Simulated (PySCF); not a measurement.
Vertical excitations of a molecule C4H5FO from TDA-ωB97X/def2-SVPD in PySCF, as energy in eV (oscillator strength): 6.45 (0.020), 6.65 (0.094), 7.05 (0.047), 7.82 (0.012), 8.15 (0.011), 8.37 (0.016), 8.64 (0.006), 9.19 (0.021), 9.26 (0.051), 9.38 (0.171). Lowest triplet (TDA): 3.96 eV. Geometry optimised at r2SCAN-D4/def2-SVP. The values are those of a single conformer.

Q: Which molecule gave these data?
(A) C[C@@H]1OC=C1F
(B) C=C(F)CC=O
(C) C=CO/C=C/F
(D) C#C[C@H](F)CO

A: A, C[C@@H]1OC=C1F
